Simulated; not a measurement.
`C[N](C)[Zn][NH2]` + H₂ → `C[N](C)[ZnH]` + NH₃  (hydrogenolysis of a Zn–N bond)

Isolated molecules relaxed with PBE0-D4/def2-TZVP; ΔE leaves out vibrations. CCSD(T)/CBS adds triple-zeta CCSD(T) − MP2 to the extrapolated MP2 energy (def2 sets, frozen cores). This one scheme is used for every species. DFT in def2-TZVPP. HSE06 is defined as in plane-wave codes. Scalar relativity is left out up to krypton. One conformer a species, not always the lowest.

Q: Is it downhill or uphill in electronic energy at CCSD(T)/CBS, and by how much? (An estimate is asked.)

A: Computed: Downhill: ΔE = -5.5 kJ/mol.

Q: What do these levels give: B2PLYP, PBE0, r2SCANh, HSE06, CCSD(T)/def2-SVP, MP2/CBS(def2)? (Estimate.)

A: Computed: B2PLYP -10.9, PBE0 -18.0, r2SCANh -12.4, HSE06 -17.8, CCSD(T)/def2-SVP -22.6, MP2/CBS(def2) 3.7 kJ/mol.

Largest T1 diagnostic among the species: 0.015.

The D4 term adds +3.5 kJ/mol with B3LYP and +2.1 kJ/mol with PBE0; it sums over pairs of atoms, weighted by their polarisabilities, and B3LYP, whose exchange is more repulsive, gets the larger term. From BLYP to BHLYP (50 % exact exchange), in def2-TZVPP and without D4, ΔE moves by −7.2 kJ/mol. At CCSD(T), def2-SVP lies −17.1 kJ/mol from the extrapolated value and def2-TZVPP −4.3 kJ/mol.

B3LYP here is the variant with VWN-RPA as its local correlation; programs differ in this.

Wall-clock times of runs on species here (2 to 13 atoms): CCSD(T)/def2-SVP single point (2 runs), 0.1 to 0.51 s each on 2 threads; PBE0-D4/def2-TZVP vibrational analysis (4 runs), 0.15 s to 5.4 min each on 2 to 4 threads. They ran on various AMD EPYC and Arm Neoverse processors (where recorded). Some hosts were shared with other jobs. The program was a development build.
